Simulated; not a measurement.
Relaxation of Hf(C5H4SeMe)Cl3 (C₆H₇Cl₃HfSe) with RKS r2SCAN-D4/def2-SVP.

```sh
$ dft run in.yaml --threads 2 --pin off --events-out ev --progress --plain --max-ram 32768MiB --backend cuda --devices 0, --max-vram 18GiB
```

```yaml
crystal:
  periodic: [false, false, false]
  atoms:
    - {symbol: Hf, position_ang: [0.586030, -0.044900, -1.844480]}
    - {symbol: C, position_ang: [-0.173720, 0.013040, 0.333030]}
    - {symbol: Se, position_ang: [-2.050830, 0.190070, -0.054140]}
    - {symbol: C, position_ang: [-2.747240, 0.251760, 1.804840]}
    - {symbol: C, position_ang: [0.767750, 1.084160, 0.258060]}
    - {symbol: C, position_ang: [2.055080, 0.511150, 0.194560]}
    - {symbol: C, position_ang: [1.921470, -0.894580, 0.185940]}
    - {symbol: C, position_ang: [0.549220, -1.214980, 0.246730]}
    - {symbol: H, position_ang: [-3.829200, 0.349010, 1.742920]}
    - {symbol: H, position_ang: [-2.322470, 1.112270, 2.314240]}
    - {symbol: H, position_ang: [-2.482210, -0.669110, 2.316590]}
    - {symbol: H, position_ang: [0.530830, 2.133010, 0.388800]}
    - {symbol: H, position_ang: [2.989390, 1.049130, 0.258290]}
    - {symbol: H, position_ang: [2.737310, -1.599980, 0.243490]}
    - {symbol: H, position_ang: [0.118150, -2.201600, 0.365180]}
    - {symbol: Cl, position_ang: [2.437580, -0.142400, -3.150560]}
    - {symbol: Cl, position_ang: [-0.433420, 1.744520, -2.784840]}
    - {symbol: Cl, position_ang: [-0.653730, -1.670560, -2.818650]}
basis:
  gaussian: {orbitals: def2-SVP}
hamiltonian: {xc: r2scan, dispersion: d4}
scf: {lower_state_search: "off"}
output: {orbitals: {seedname: orbitals}}
relax: {f_tol: 0.03, max_steps: 70}
```

It took 3.1 min on 2 threads of AMD EPYC 7R13 on a shared host and a share (18 GiB) of an NVIDIA H100 80GB HBM3, peak host memory 0.88 GiB.

Positions (Å) and forces (eV/Å) at steps 1, 2, 3, 4, 5, 6, 7, 8, 9, 10, 11, 12, 13, 14, 15, 16 of 36:

```xyz
18
step=1 energy=-110537.6664 eV
Hf    0.586   -0.045   -1.844    0.937   -0.097   -0.743
C    -0.174    0.013    0.333   -0.703    0.065    0.468
Se   -2.051    0.190   -0.054   -0.565    0.057    0.897
C    -2.747    0.252    1.805    0.416   -0.048   -0.451
C     0.768    1.084    0.258   -0.092   -0.007    1.004
C     2.055    0.511    0.195   -0.090    0.002    0.374
C     1.921   -0.895    0.186   -0.090    0.015    0.394
C     0.549   -1.215    0.247   -0.090    0.009    0.980
H    -3.829    0.349    1.743   -0.341    0.029   -0.142
H    -2.322    1.112    2.314    0.122    0.308    0.184
H    -2.482   -0.669    2.317    0.064   -0.330    0.188
H     0.531    2.133    0.389   -0.093    0.286   -0.301
H     2.989    1.049    0.258    0.360    0.217   -0.286
H     2.737   -1.600    0.243    0.316   -0.276   -0.288
H     0.118   -2.202    0.365   -0.141   -0.257   -0.301
Cl    2.438   -0.142   -3.151    1.769   -0.107   -0.847
Cl   -0.433    1.745   -2.785   -0.779    1.706   -0.561
Cl   -0.654   -1.671   -2.819   -1.001   -1.572   -0.568
18
step=2 energy=-110538.2980 eV
Hf    0.642   -0.049   -1.947    0.192   -0.022    0.147
C    -0.202    0.016    0.350   -0.296    0.032   -0.199
Se   -2.090    0.194    0.000   -0.018    0.004    0.343
C    -2.749    0.251    1.840    0.140   -0.013   -0.205
C     0.751    1.083    0.321   -0.220    0.195   -0.184
C     2.043    0.513    0.241    0.107    0.263   -0.123
C     1.909   -0.895    0.234    0.057   -0.275   -0.134
C     0.533   -1.212    0.309   -0.249   -0.146   -0.182
H    -3.836    0.349    1.746   -0.104    0.008    0.091
H    -2.323    1.123    2.344   -0.014    0.087    0.170
H    -2.485   -0.681    2.346   -0.029   -0.091    0.167
H     0.510    2.148    0.351   -0.014   -0.046   -0.077
H     2.988    1.059    0.211   -0.045    0.008   -0.058
H     2.735   -1.609    0.197   -0.045    0.004   -0.057
H     0.095   -2.212    0.327   -0.003    0.047   -0.075
Cl    2.620   -0.155   -3.217    0.180   -0.020    0.085
Cl   -0.451    1.866   -2.810    0.184   -0.079    0.142
Cl   -0.691   -1.790   -2.843    0.178    0.046    0.149
18
step=3 energy=-110538.4781 eV
Hf    0.770   -0.062   -1.979    0.045   -0.001    0.138
C    -0.252    0.022    0.283   -0.248    0.018   -0.055
Se   -2.164    0.202    0.088    0.080   -0.001   -0.113
C    -2.775    0.251    1.946    0.304   -0.025   -0.058
C     0.700    1.093    0.245   -0.108   -0.041    0.109
C     1.996    0.522    0.193    0.000    0.142   -0.135
C     1.862   -0.892    0.186   -0.023   -0.133   -0.132
C     0.481   -1.208    0.234   -0.106    0.065    0.111
H    -3.867    0.351    1.878   -0.021    0.000    0.009
H    -2.349    1.121    2.458   -0.016    0.026    0.103
H    -2.512   -0.683    2.455   -0.021   -0.029    0.099
H     0.456    2.157    0.250   -0.009   -0.050   -0.017
H     2.940    1.070    0.152   -0.024    0.006   -0.023
H     2.686   -1.607    0.138   -0.023    0.001   -0.023
H     0.041   -2.207    0.228    0.002    0.050   -0.015
Cl    2.806   -0.177   -3.165    0.118   -0.018    0.079
Cl   -0.283    1.894   -2.780    0.024   -0.011   -0.036
Cl   -0.537   -1.847   -2.807    0.026    0.002   -0.042
18
step=4 energy=-110538.4247 eV rejected
Hf    0.828   -0.067   -2.001    0.059   -0.039    0.134
C    -0.345    0.036    0.205    0.389   -0.019    0.118
Se   -2.217    0.221    0.054   -0.095    0.018    0.710
C    -2.617    0.236    1.983   -0.825    0.064    0.002
C     0.602    1.102    0.245    0.283   -0.120   -0.521
C     1.903    0.538    0.169   -0.057   -0.039    0.240
C     1.765   -0.887    0.163   -0.048    0.037    0.238
C     0.379   -1.192    0.232    0.308    0.061   -0.498
H    -3.710    0.336    1.900   -0.084    0.006    0.426
H    -2.242    1.101    2.559    0.179   -0.052   -0.430
H    -2.407   -0.698    2.535    0.186    0.019   -0.406
H     0.351    2.159    0.223   -0.020    0.131    0.012
H     2.847    1.089    0.145   -0.067   -0.046   -0.008
H     2.587   -1.609    0.140   -0.064    0.065   -0.031
H    -0.069   -2.181    0.197   -0.043   -0.122    0.018
Cl    2.958   -0.202   -3.038   -0.087    0.012    0.111
Cl   -0.190    1.889   -2.841   -0.009    0.033   -0.066
Cl   -0.421   -1.873   -2.870   -0.006   -0.010   -0.051
18
step=5 energy=-110538.5170 eV
Hf    0.791   -0.064   -1.981    0.028   -0.005    0.008
C    -0.281    0.026    0.264   -0.068    0.006    0.011
Se   -2.183    0.208    0.086   -0.017    0.008    0.019
C    -2.740    0.247    1.962    0.057   -0.007    0.000
C     0.671    1.095    0.241   -0.003   -0.044   -0.022
C     1.969    0.528    0.180   -0.039    0.050   -0.003
C     1.834   -0.890    0.172   -0.046   -0.039    0.002
C     0.451   -1.203    0.231    0.000    0.046   -0.026
H    -3.835    0.347    1.914    0.029   -0.004    0.036
H    -2.317    1.116    2.482    0.024   -0.004    0.004
H    -2.480   -0.688    2.474    0.024   -0.005    0.002
H     0.425    2.157    0.238   -0.017    0.004   -0.007
H     2.912    1.076    0.136   -0.027   -0.001   -0.017
H     2.656   -1.607    0.122   -0.026    0.008   -0.017
H     0.010   -2.199    0.217   -0.016   -0.001   -0.006
Cl    2.872   -0.187   -3.095    0.042   -0.009    0.070
Cl   -0.253    1.886   -2.808    0.026    0.005   -0.028
Cl   -0.502   -1.847   -2.836    0.027   -0.009   -0.027
18
step=6 energy=-110538.5413 eV
Hf    0.808   -0.067   -1.989    0.028   -0.003   -0.046
C    -0.315    0.031    0.243    0.025    0.002   -0.061
Se   -2.212    0.215    0.089   -0.063    0.013    0.035
C    -2.704    0.243    1.982   -0.066    0.000    0.052
C     0.636    1.099    0.226    0.015   -0.006   -0.013
C     1.935    0.533    0.176   -0.024   -0.037    0.035
C     1.799   -0.887    0.170   -0.018    0.039    0.031
C     0.416   -1.197    0.216    0.017    0.003   -0.011
H    -3.801    0.343    1.977    0.066   -0.007    0.034
H    -2.265    1.108    2.497    0.033   -0.018   -0.031
H    -2.430   -0.696    2.483    0.034    0.011   -0.033
H     0.390    2.161    0.217   -0.016    0.016   -0.001
H     2.878    1.082    0.134   -0.016   -0.001   -0.004
H     2.620   -1.605    0.122   -0.016    0.005   -0.005
H    -0.027   -2.193    0.197   -0.018   -0.012    0.000
Cl    2.935   -0.198   -3.021   -0.023   -0.001    0.054
Cl   -0.209    1.886   -2.847    0.020   -0.001   -0.020
Cl   -0.456   -1.857   -2.874    0.023   -0.002   -0.017
18
step=7 energy=-110538.5627 eV
Hf    0.838   -0.075   -2.000   -0.028   -0.011   -0.192
C    -0.377    0.056    0.156   -0.012   -0.003    0.284
Se   -2.278    0.266    0.090    0.031    0.001   -0.081
C    -2.632    0.231    2.015   -0.011   -0.020    0.025
C     0.584    1.114    0.188    0.040   -0.017   -0.035
C     1.878    0.535    0.197   -0.065    0.005    0.044
C     1.729   -0.883    0.195   -0.069    0.001    0.043
C     0.342   -1.181    0.183    0.024    0.014   -0.028
H    -3.726    0.328    2.106    0.090   -0.015    0.025
H    -2.144    1.079    2.514   -0.003   -0.023   -0.012
H    -2.307   -0.723    2.455   -0.016    0.038   -0.021
H     0.346    2.178    0.162   -0.002    0.000    0.005
H     2.827    1.074    0.186   -0.007    0.006    0.002
H     2.545   -1.608    0.181   -0.014   -0.002    0.002
H    -0.110   -2.173    0.153   -0.004    0.012    0.009
Cl    3.004   -0.186   -2.934    0.087    0.001    0.010
Cl   -0.170    1.853   -2.910   -0.022    0.065   -0.052
Cl   -0.348   -1.888   -2.936   -0.018   -0.052   -0.029
18
step=8 energy=-110538.5715 eV
Hf    0.833   -0.076   -2.018    0.089   -0.008   -0.016
C    -0.413    0.073    0.141    0.017   -0.004   -0.015
Se   -2.311    0.294    0.086    0.037   -0.004    0.072
C    -2.582    0.219    2.028   -0.116   -0.017    0.023
C     0.553    1.125    0.168    0.010    0.015    0.008
C     1.842    0.538    0.204   -0.024   -0.026   -0.010
C     1.684   -0.880    0.204   -0.021    0.027    0.004
C     0.296   -1.169    0.169   -0.011   -0.004    0.017
H    -3.670    0.323    2.184    0.155   -0.028    0.001
H    -2.058    1.050    2.521   -0.020   -0.030   -0.041
H    -2.239   -0.747    2.429   -0.042    0.065   -0.044
H     0.321    2.190    0.135    0.004   -0.004    0.012
H     2.794    1.071    0.204   -0.012   -0.001   -0.004
H     2.495   -1.610    0.206   -0.016    0.004   -0.002
H    -0.163   -2.157    0.139    0.000    0.014    0.010
Cl    3.053   -0.173   -2.842   -0.050   -0.001   -0.012
Cl   -0.138    1.852   -2.982   -0.008   -0.017    0.001
Cl   -0.295   -1.921   -2.976    0.010    0.017   -0.004
18
step=9 energy=-110538.5730 eV
Hf    0.845   -0.079   -2.016    0.009   -0.008   -0.067
C    -0.413    0.081    0.143    0.027    0.004    0.004
Se   -2.309    0.306    0.089    0.000    0.010    0.022
C    -2.585    0.213    2.027   -0.063   -0.012    0.027
C     0.556    1.131    0.169   -0.007    0.006    0.000
C     1.843    0.540    0.206    0.009   -0.024   -0.011
C     1.680   -0.877    0.212    0.016    0.014   -0.010
C     0.292   -1.162    0.177   -0.013   -0.001   -0.007
H    -3.669    0.322    2.186    0.085   -0.016   -0.006
H    -2.054    1.035    2.527   -0.012   -0.021   -0.021
H    -2.250   -0.759    2.417   -0.022    0.036   -0.021
H     0.327    2.197    0.137    0.001   -0.001   -0.001
H     2.797    1.070    0.205   -0.003    0.002    0.003
H     2.489   -1.610    0.216   -0.006    0.000    0.005
H    -0.170   -2.149    0.154   -0.003    0.005   -0.001
Cl    3.050   -0.182   -2.876   -0.039    0.009    0.036
Cl   -0.144    1.836   -2.986    0.008   -0.014    0.017
Cl   -0.285   -1.915   -2.988    0.012    0.010    0.032
18
step=10 energy=-110538.5743 eV
Hf    0.845   -0.082   -2.018    0.015    0.000   -0.042
C    -0.412    0.095    0.144    0.010    0.009   -0.002
Se   -2.306    0.336    0.096    0.003    0.008   -0.018
C    -2.586    0.210    2.030   -0.061   -0.014    0.019
C     0.565    1.137    0.166   -0.007   -0.004    0.002
C     1.847    0.536    0.204    0.019   -0.015   -0.011
C     1.674   -0.879    0.213    0.019    0.014   -0.009
C     0.283   -1.154    0.177   -0.015    0.003    0.001
H    -3.671    0.318    2.188    0.073   -0.011   -0.004
H    -2.056    1.022    2.545   -0.002    0.003   -0.003
H    -2.255   -0.768    2.405   -0.014    0.007   -0.015
H     0.345    2.205    0.129   -0.002   -0.001    0.007
H     2.805    1.059    0.203    0.003    0.002    0.000
H     2.477   -1.618    0.220   -0.003   -0.005   -0.001
H    -0.185   -2.138    0.152   -0.010    0.004    0.011
Cl    3.051   -0.157   -2.876   -0.025    0.011    0.028
Cl   -0.170    1.817   -2.991    0.000   -0.003    0.011
Cl   -0.252   -1.937   -2.988   -0.001   -0.006    0.026
18
step=11 energy=-110538.5833 eV
Hf    0.839   -0.102   -2.020   -0.043    0.025    0.035
C    -0.400    0.177    0.149   -0.009    0.020   -0.007
Se   -2.284    0.514    0.114    0.101   -0.057    0.084
C    -2.591    0.183    2.027    0.076   -0.005   -0.017
C     0.624    1.176    0.152   -0.004   -0.088   -0.052
C     1.877    0.516    0.189    0.009    0.010    0.007
C     1.641   -0.890    0.217   -0.003    0.029    0.016
C     0.237   -1.103    0.193    0.014    0.079   -0.030
H    -3.672    0.293    2.180   -0.043    0.020    0.019
H    -2.051    0.928    2.631   -0.042   -0.058   -0.054
H    -2.286   -0.836    2.307   -0.003    0.058   -0.069
H     0.453    2.253    0.101   -0.004   -0.050    0.018
H     2.856    0.998    0.180   -0.014   -0.021   -0.009
H     2.412   -1.664    0.237   -0.026    0.006   -0.016
H    -0.270   -2.069    0.176   -0.020    0.033    0.028
Cl    3.045   -0.021   -2.875   -0.023    0.006   -0.007
Cl   -0.323    1.709   -3.005    0.014   -0.039    0.019
Cl   -0.105   -2.061   -2.953    0.021    0.033    0.035
18
step=12 energy=-110538.5739 eV rejected
Hf    0.827   -0.116   -2.014   -0.098    0.006   -0.053
C    -0.373    0.263    0.173    0.051    0.011   -0.061
Se   -2.245    0.691    0.138    0.171   -0.229    0.393
C    -2.614    0.152    2.014    0.414   -0.011    0.015
C     0.698    1.216    0.143   -0.042   -0.210   -0.073
C     1.922    0.496    0.171   -0.062   -0.047    0.003
C     1.621   -0.899    0.222   -0.035    0.115    0.026
C     0.205   -1.049    0.219    0.079    0.214   -0.030
H    -3.693    0.276    2.150   -0.137    0.064    0.024
H    -2.064    0.817    2.717   -0.223   -0.297   -0.321
H    -2.354   -0.912    2.191   -0.019    0.380   -0.146
H     0.577    2.302    0.074   -0.003   -0.144    0.032
H     2.922    0.936    0.143   -0.081   -0.060   -0.012
H     2.358   -1.708    0.248   -0.082    0.060   -0.026
H    -0.343   -1.994    0.217    0.004    0.095    0.034
Cl    3.013    0.107   -2.911   -0.120    0.000    0.017
Cl   -0.487    1.602   -3.005    0.116   -0.149    0.080
Cl    0.030   -2.180   -2.892    0.067    0.200    0.098
18
step=13 energy=-110538.5849 eV
Hf    0.820   -0.095   -2.005    0.032   -0.029    0.042
C    -0.373    0.216    0.181    0.093   -0.049   -0.106
Se   -2.246    0.535    0.100   -0.168    0.172    0.056
C    -2.609    0.160    1.992    0.049   -0.050   -0.042
C     0.669    1.190    0.147    0.006    0.127    0.154
C     1.913    0.511    0.181   -0.093   -0.095   -0.052
C     1.648   -0.889    0.223    0.008    0.010   -0.024
C     0.239   -1.069    0.218    0.080   -0.146    0.136
H    -3.689    0.295    2.137   -0.017   -0.006   -0.023
H    -2.061    0.870    2.626    0.004   -0.016   -0.005
H    -2.330   -0.875    2.231   -0.017    0.020    0.033
H     0.512    2.267    0.119    0.015    0.063   -0.066
H     2.900    0.973    0.149    0.011    0.012   -0.006
H     2.397   -1.683    0.218    0.004    0.012    0.038
H    -0.300   -2.015    0.252    0.038   -0.030   -0.075
Cl    3.002    0.017   -2.915    0.001    0.009   -0.011
Cl   -0.396    1.681   -2.976   -0.030    0.023   -0.028
Cl   -0.097   -2.089   -2.878   -0.015   -0.027   -0.021
18
step=14 energy=-110538.5965 eV
Hf    0.818   -0.105   -1.999   -0.009    0.001   -0.040
C    -0.366    0.245    0.182    0.064   -0.016   -0.017
Se   -2.236    0.618    0.117   -0.042    0.041    0.111
C    -2.612    0.149    1.990    0.094   -0.018   -0.041
C     0.692    1.204    0.148   -0.003    0.025    0.020
C     1.925    0.503    0.177   -0.063   -0.055   -0.010
C     1.639   -0.893    0.233   -0.024    0.036   -0.017
C     0.226   -1.053    0.231    0.047   -0.037    0.051
H    -3.694    0.283    2.129   -0.004    0.003   -0.008
H    -2.063    0.826    2.661   -0.047   -0.075   -0.053
H    -2.344   -0.900    2.186   -0.022    0.087   -0.015
H     0.554    2.284    0.093    0.012   -0.005   -0.016
H     2.919    0.950    0.138   -0.012   -0.005    0.004
H     2.378   -1.697    0.241   -0.016    0.020    0.015
H    -0.323   -1.995    0.248    0.029    0.007   -0.014
Cl    2.988    0.075   -2.928   -0.018   -0.009    0.007
Cl   -0.444    1.635   -2.987   -0.002   -0.013    0.015
Cl   -0.057   -2.127   -2.862    0.015    0.013    0.008
18
step=15 energy=-110538.5939 eV rejected
Hf    0.798   -0.115   -1.994   -0.001   -0.070    0.073
C    -0.347    0.307    0.193    0.044    0.013    0.019
Se   -2.206    0.753    0.143    0.053   -0.145    0.262
C    -2.618    0.117    1.967    0.165    0.012   -0.024
C     0.738    1.236    0.134   -0.018   -0.052   -0.032
C     1.950    0.498    0.160   -0.049   -0.043    0.002
C     1.626   -0.887    0.244   -0.018    0.060   -0.020
C     0.209   -1.008    0.261   -0.007    0.074   -0.060
H    -3.698    0.269    2.101    0.016    0.000    0.014
H    -2.059    0.717    2.710   -0.131   -0.161   -0.183
H    -2.384   -0.958    2.074   -0.037    0.244   -0.055
H     0.632    2.321    0.050    0.012   -0.073    0.022
H     2.957    0.917    0.106   -0.040   -0.021    0.001
H     2.343   -1.713    0.267   -0.034    0.039   -0.006
H    -0.364   -1.937    0.283    0.031    0.024    0.025
Cl    2.963    0.094   -2.935   -0.051    0.040   -0.026
Cl   -0.562    1.583   -2.936    0.065   -0.034   -0.063
Cl    0.023   -2.195   -2.829   -0.001    0.094    0.051
18
step=16 energy=-110538.6014 eV
Hf    0.808   -0.109   -1.992    0.002    0.001   -0.057
C    -0.356    0.272    0.192    0.021    0.004    0.007
Se   -2.220    0.682    0.135    0.007   -0.012    0.083
C    -2.616    0.131    1.979    0.062   -0.004   -0.033
C     0.713    1.218    0.146   -0.011    0.001   -0.015
C     1.936    0.502    0.172   -0.009   -0.028   -0.015
C     1.635   -0.889    0.241   -0.011    0.031    0.014
C     0.221   -1.033    0.250   -0.005    0.015   -0.001
H    -3.697    0.277    2.115    0.005   -0.002    0.003
H    -2.062    0.766    2.686   -0.042   -0.059   -0.046
H    -2.368   -0.930    2.129   -0.020    0.070   -0.016
H     0.589    2.300    0.076    0.008   -0.014    0.005
H     2.935    0.936    0.126   -0.007   -0.005   -0.002
H     2.364   -1.702    0.257   -0.009    0.010    0.003
H    -0.336   -1.971    0.270    0.017    0.004    0.006
Cl    2.964    0.091   -2.948   -0.012   -0.011    0.019
Cl   -0.471    1.610   -2.998   -0.004   -0.012    0.033
Cl   -0.040   -2.150   -2.835    0.006    0.009    0.012
```

In the def2 sets Hf takes a core potential; there is no spin–orbit coupling.
